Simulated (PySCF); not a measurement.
# CH7ClGeOSi

The system: CH7ClGeOSi, a small molecule; neutral, singlet. The structure, one conformer, was relaxed in the gas phase by PBE0-D3(BJ)/def2-SVP. No frequency run checks that it is a minimum.

SMILES: [OH][GeH]([Cl])[CH2][SiH3]

```
atom   x (Å)   y (Å)   z (Å)
 Ge1  -0.480  -0.322  -1.413
  C2  -0.911  -0.039   0.458
 Si3   0.548   0.490   1.527
  O4   0.911  -1.396  -1.615
 Cl5   0.022   1.622  -2.235
  H6  -1.587  -0.948  -2.265
  H7  -1.331  -0.981   0.849
  H8  -1.702   0.727   0.509
  H9   1.116   1.775   1.023
 H10   1.619  -0.553   1.469
 H11   0.125   0.660   2.950
 H12   1.726  -1.056  -1.230
```

Shieldings: GIAO PBE0/pcSseg-1. Shifts are against computed references at the same level: C TMS (σ 184.4 ppm), H TMS (σ 31.27 ppm), Si TMS (σ 352.0 ppm). Core levels by delta-SCF with SCAN, pcX-2 on the ionised atom and pcseg-1 elsewhere, spin-free X2C (2p3/2 is the spin-free 2p value less a third of a first-order spin-orbit splitting); from the vacuum level, for chosen atoms.

Problem. Give the NMR and core-level values of the distinct atoms.

Solution. 
| atoms | bonded to | σ (ppm) | δ (ppm) | core level (eV) |
| --- | --- | --- | --- | --- |
| Ge1 | 1 C + 1 Cl + 1 O + 1 H | 1241.2 | - | - |
| C2 | 1 Ge + 1 Si + 2 H | 183.0 | 1.4 | 1s 290.49 |
| Si3 | 1 C + 3 H | 426.1 | -74.1 | 2p3/2 107.00 |
| O4 | 1 Ge + 1 H | 274.6 | - | 1s 538.27 |
| Cl5 | 1 Ge | 901.9 | - | 2p3/2 205.44 |
| H6 | 1 Ge | 25.41 | 5.86 | - |
| H7 | 1 C | 30.90 | 0.37 | - |
| H8 | 1 C | 30.93 | 0.33 | - |
| H9 H10 H11 | 1 Si | 27.19 | 4.07 | - |
| H12 | 1 O | 29.97 | 1.30 | - |

Values are those of this one static structure, with the three H of a rotating XH3 group averaged; atoms that internal rotation interchanges would show their mean in an NMR spectrum.

Problem. By CAM-B3LYP/def2-SVPD (TDDFT singlets, Tamm-Dancoff triplets, ionisation by delta-SCF), where does absorption start, and what does vertical ionisation take?

Solution. The lowest singlet lies at 7.37 eV (f 0.052), the strongest of the first 6 at 8.11 eV (f 0.065), the lowest triplet at 6.83 eV; vertical ionisation takes 10.74 eV.

Shieldings and excitations lack spin-orbit coupling, which matters at and next to atoms heavier than Zn.

Time and hardware: 3 timed runs behind this (inputs of 12 atoms) took 18 s to 3.7 min of wall time each, on one thread of Arm Neoverse V2. For example: PBE0/pcSseg-1 NMR shielding, 18 s; TDDFT CAM-B3LYP/def2-SVPD, 3.7 min. The times give a sense of scale, and aren't a controlled comparison. The hosts were shared with other jobs.
